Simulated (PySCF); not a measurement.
# How the method changes the constants of CmO

State: nonet, about 7.2 electrons in the 5f shell (Mulliken). Set-up: PySCF, spin-free X2C with a Gaussian nucleus, basis sets Cm ANO-RCC-VDZP, O ANO-RCC-VDZP. De refers to Cm (5f7 6d1 7s2) + O in their high-spin ground configurations, without counterpoise correction. The functionals are run spin-unrestricted. A positive dipole means Cm(−)O(+).

```
       Level  Re (Å)  ωe (cm⁻¹)  De (eV)  μ (D)  CPU s a point (SCF and correlation, without the integrals)
        ROHF   1.859        841      n/a  -6.45                                                         2.7
    ROHF-MP2   1.851        820      n/a    n/a                                                         4.6
ROHF-SCS-MP2   1.859        812      n/a    n/a                                                         n/a
         PBE   1.849        808     7.99  -4.46                                                         5.3
      revPBE   1.855        800     7.67  -4.50                                                         8.6
      r²SCAN   1.843        827     7.60  -4.70                                                         6.8
        PBE0   1.836        837     7.05  -4.94                                                         9.8
   BHandHLYP   1.846        841     5.93  -5.56                                                         5.4
```

The bond length runs from 1.836 Å (PBE0) to 1.859 Å (ROHF). De spans 5.93 eV (BHandHLYP, global hybrid GGA) to 7.99 eV (PBE, GGA).

Correlated steps freeze 35 core orbitals. These are scalar-relativistic numbers at best; spin–orbit coupling would shift them, the dissociation energy most. The state is the lowest single determinant that the PBE0 search found; with open d or f shells the true ground state can be another one.

The whole job (state search and all levels along the bond) took about 19 min on 2 threads of Arm Neoverse V2 (shared host), peak memory 2.7 GiB.
